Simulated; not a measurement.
Reactions of `O[Si](O)(O)CF`.

Isolated molecules relaxed with PBE0-D4/def2-TZVP; ΔE leaves out vibrations. CCSD(T)/CBS is the MP2 limit (def2-TZVPP, def2-QZVPP) plus CCSD(T) − MP2 in def2-TZVPP, frozen cores. This one scheme is used for every species. For Br, Ge outer-core shells are correlated without core-valence functions, which leaves a few kJ/mol of doubt a bond. Scalar relativity is left out up to krypton. Each species was taken in one conformer, which may not be the lowest.

```csv
reaction,CCSD(T)/CBS(def2) (kJ/mol)
`O[Si](O)(O)CF` + `BOC=C` → `BO[Si](O)(O)O` + `C=CCF`,-163
`O[Si](O)(O)CF` + `O[SiH2]S` → `O[SiH2]S[Si](O)(O)O` + `CF`,?
`O[Si](O)(O)CF` + `CCO` → `CC(O)CF` + `O[SiH](O)O`,-8
`O[Si](O)(O)CF` + `F[SiH]([SiH3])S` → `O[Si](O)(F)CF` + `O[SiH]([SiH3])S`,-1
`O[Si](O)(O)CF` + `[F][AlH][GeH3]` → `O[Si](O)(O)F` + `F[CH2][AlH][GeH3]`,39
`O[Si](O)(O)CF` + HBr → `FCBr` + `O[SiH](O)O`,?
`O[Si](O)(O)CF` + `OBF` → `O[SiH](O)CF` + `OB(O)F`,2
`O[Si](O)(O)CF` + `C=C[O][AlH2]` → `O[Si](O)(O)[O][AlH2]` + `C=CCF`,-199
`O[Si](O)(O)CF` + `CCO` → `CCO[Si](O)(O)O` + `CF`,?
`O[Si](O)(O)CF` + `O[SiH2]S[SiH2]F` → `O[SiH2]S[Si](O)(O)O` + `FC[SiH2]F`,1
```

Question: Fill in the missing values. (Best estimate.)

Answer: The calculation gave: `O[Si](O)(O)CF` + `O[SiH2]S` → `O[SiH2]S[Si](O)(O)O` + `CF`: -90.7 kJ/mol; `O[Si](O)(O)CF` + HBr → `FCBr` + `O[SiH](O)O`: +39.4 kJ/mol; `O[Si](O)(O)CF` + `CCO` → `CCO[Si](O)(O)O` + `CF`: -136.9 kJ/mol.

Largest T1 diagnostic: 0.014, for `BOC=C`.

Wall times of runs on species here (2 to 15 atoms): PBE0-D4/def2-TZVPP single point (26 runs), 0.5 to 7 s each on 2 to 4 threads, plus one NVIDIA H100 GPU for 2 of the runs; PBE0-D4/def2-TZVP vibrational analysis (20 runs), 3.5 s to 6 min each on 2 to 4 threads. They ran on various AMD EPYC, Arm Neoverse and Intel Xeon processors (where recorded). Some hosts and some GPUs were shared, so the times are rough. The program was a development build.
